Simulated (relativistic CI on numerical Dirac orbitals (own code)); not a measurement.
## Inner-shell lines of Mo⁹⁺

Computed by Dirac-Coulomb-Breit CI, orbitals from a KLI potential per configuration, QED by a radiative potential, valence Slater integrals scaled by 0.85 (own radial code, finite nucleus).

Configurations in the expansion (outside the closed core 1s2 2p6 3s2 3p6 3d10): 2s²4s²4p³, 2s4s²4p⁴, 2s4s²4p³5p, 2s²4s4p⁴, 2s4s4p⁵, 2s4s4p⁴5p. Levels of other configurations are missing.

The table holds the strongest lines. The upper levels have an inner-shell vacancy. Auger decay, open to those above the ionisation limit, is not computed, and radiative decays to configurations outside the model are missing too. Absolute energies can be off by a few tenths of a per cent, so close lines can change order. LS names give the leading component, which can be well under half, for lower levels too. Brackets number the levels in order of energy.

```tsv
E (eV)	Upper	Lower	A (s⁻¹)	gA (s⁻¹)
2855.47	2s4s²4p⁴ ⁴P3/2 [17]	2s²4s²4p³ ²P°3/2 [5]	1.34e+12	5.34e+12
2855.92	2s4s²4p⁴ ²P1/2 [18]	2s²4s²4p³ ²P°3/2 [5]	4.81e+12	9.63e+12
2856.80	2s4s²4p⁴ ⁴P5/2 [14]	2s²4s²4p³ ²D°5/2 [3]	8.43e+11	5.06e+12
2857.33	2s4s²4p⁴ ²P3/2 [15]	2s²4s²4p³ ²D°5/2 [3]	5.42e+12	2.17e+13
2857.51	2s4s²4p⁴ ²D5/2 [19]	2s²4s²4p³ ²P°3/2 [5]	2.99e+12	1.79e+13
2857.62	2s4s²4p⁴ ²D3/2 [20]	2s²4s²4p³ ²P°3/2 [5]	1.31e+12	5.23e+12
2857.84	2s4s²4p⁴ ²P1/2 [18]	2s²4s²4p³ ²P°1/2 [4]	5.07e+12	1.01e+13
2858.42	2s4s²4p⁴ ²P3/2 [15]	2s²4s²4p³ ²D°3/2 [2]	4.23e+12	1.69e+13
2859.55	2s4s²4p⁴ ²D3/2 [20]	2s²4s²4p³ ²P°1/2 [4]	2.65e+12	1.06e+13
2859.82	2s4s²4p⁴ ⁴P3/2 [17]	2s²4s²4p³ ²D°5/2 [3]	2.14e+12	8.55e+12
2860.90	2s4s²4p⁴ ⁴P3/2 [17]	2s²4s²4p³ ²D°3/2 [2]	2.76e+12	1.10e+13
2861.27	2s4s²4p⁴ ⁴P5/2 [14]	2s²4s²4p³ ⁴S°3/2 [1]	3.94e+12	2.37e+13
2861.35	2s4s²4p⁴ ²P1/2 [18]	2s²4s²4p³ ²D°3/2 [2]	6.35e+12	1.27e+13
2861.80	2s4s²4p⁴ ²P3/2 [15]	2s²4s²4p³ ⁴S°3/2 [1]	3.76e+12	1.50e+13
2861.86	2s4s²4p⁴ ²D5/2 [19]	2s²4s²4p³ ²D°5/2 [3]	5.54e+12	3.33e+13
2861.97	2s4s²4p⁴ ²D3/2 [20]	2s²4s²4p³ ²D°5/2 [3]	3.58e+12	1.43e+13
2862.52	2s4s²4p⁴ ²S1/2 [21]	2s²4s²4p³ ²P°3/2 [5]	8.14e+12	1.63e+13
2863.05	2s4s²4p⁴ ²D3/2 [20]	2s²4s²4p³ ²D°3/2 [2]	2.46e+12	9.84e+12
2863.62	2s4s²4p⁴ ⁴P1/2 [16]	2s²4s²4p³ ⁴S°3/2 [1]	4.16e+12	8.33e+12
2864.29	2s4s²4p⁴ ⁴P3/2 [17]	2s²4s²4p³ ⁴S°3/2 [1]	1.33e+12	5.33e+12
2865.04	2s4s4p⁵ ⁴P°5/2 [22]	2s²4s4p⁴ ⁴P5/2 [6]	6.03e+12	3.62e+13
2866.06	2s4s4p⁵ ⁴P°3/2 [23]	2s²4s4p⁴ ⁴P5/2 [6]	3.39e+12	1.36e+13
2954.29	2s4s²4p³5p ⁴P3/2 [32]	2s²4s²4p³ ⁴S°3/2 [1]	1.25e+12	5.02e+12
2955.07	2s4s4p⁴5p ⁴D°7/2 [85]	2s²4s4p⁴ ⁴P5/2 [6]	9.58e+11	7.67e+12
2955.08	2s4s4p⁴5p ⁴P°5/2 [86]	2s²4s4p⁴ ⁴P5/2 [6]	1.49e+12	8.93e+12
2955.13	2s4s²4p³5p ⁴P5/2 [35]	2s²4s²4p³ ⁴S°3/2 [1]	2.15e+12	1.29e+13
2955.17	2s4s²4p³5p ²F5/2 [47]	2s²4s²4p³ ²D°3/2 [2]	1.28e+12	7.70e+12
2955.36	2s4s²4p³5p ²D5/2 [55]	2s²4s²4p³ ²D°5/2 [3]	1.29e+12	7.72e+12
2955.46	2s4s4p⁴5p ⁴P°3/2 [87]	2s²4s4p⁴ ⁴P5/2 [6]	1.63e+12	6.52e+12
2955.48	2s4s²4p³5p ²F7/2 [57]	2s²4s²4p³ ²D°5/2 [3]	1.43e+12	1.14e+13
2955.53	2s4s²4p³5p ²D5/2 [73]	2s²4s²4p³ ²P°3/2 [5]	1.26e+12	7.56e+12
2955.67	2s4s²4p³5p ²D5/2 [74]	2s²4s²4p³ ²P°3/2 [5]	1.23e+12	7.36e+12
2955.84	2s4s4p⁴5p ⁴D°5/2 [88]	2s²4s4p⁴ ⁴P5/2 [6]	9.50e+11	5.70e+12
2956.04	2s4s4p⁴5p ⁴D°7/2 [89]	2s²4s4p⁴ ⁴P5/2 [6]	1.35e+12	1.08e+13
2956.70	2s4s²4p³5p ²P3/2 [79]	2s²4s²4p³ ²P°3/2 [5]	1.45e+12	5.82e+12
```

Run time: the calculation behind this took 0.38 s (wall time) on one thread (processor not recorded).
